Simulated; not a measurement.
Gas-phase reaction 2 R1 + R2 + 3 R3 → 5 P1 + P2, each structure at its B3LYP-D3(BJ)/def2-TZVP stationary point, reached from a drawn start (curvature not checked).
P1: H2 (SMILES [H][H]), charge 0, multiplicity 1.
R1: H2O (SMILES O), charge 0, multiplicity 1.
R2, HCl (SMILES Cl) (charge 0, multiplicity 1, Z-matrix in Å and degrees):
```
Cl
H 1 1.2820
```
R3: SiH4 (SMILES [SiH4]), charge 0, multiplicity 1.
P2, ClH7O2Si3 (SMILES [SiH3]O[SiH](Cl)O[SiH3]) (charge 0, multiplicity 1):
```
atom    x (Å)    y (Å)    z (Å)
----  -------  -------  -------
Si     0.0319   1.4322  -0.4346
O     -1.3623   0.6201  -0.3444
Si    -2.2609  -0.4887   0.4778
O      1.2544   0.4590  -0.8545
Si     2.1877  -0.8029  -0.3523
Cl     0.4442   2.2411   1.4196
H     -0.0901   2.5112  -1.4123
H     -1.6990  -0.6924   1.8308
H     -3.6465   0.0136   0.5746
H     -2.2391  -1.7656  -0.2675
H      3.2310  -0.3175   0.5750
H      1.3392  -1.8034   0.3355
H      2.8097  -1.4069  -1.5475
```

P less R. No zero-point or thermal terms. One arrangement of each flexible species, with no search for the lowest.

Frozen-core correlation throughout. CBS: X⁻³ extrapolation of the correlation energy, Hartree–Fock from the larger set.

Run with an electronic-structure code. No computed number here is a measurement.

### Question
Estimate the reaction energy that CCSD(T)/cc-pV(T+d)Z returns for this input.

### Answer
-99.5 kcal/mol

### Question
What reaction energy does PBE0/def2-TZVPP give?

### Answer
-87.1 kcal/mol

### Question
Estimate the reaction energy that MP2/CBS(cc-pV(T+d)Z, cc-pV(Q+d)Z) + ΔCCSD(T)/cc-pV(T+d)Z returns for this input.

### Answer
-100.6 kcal/mol
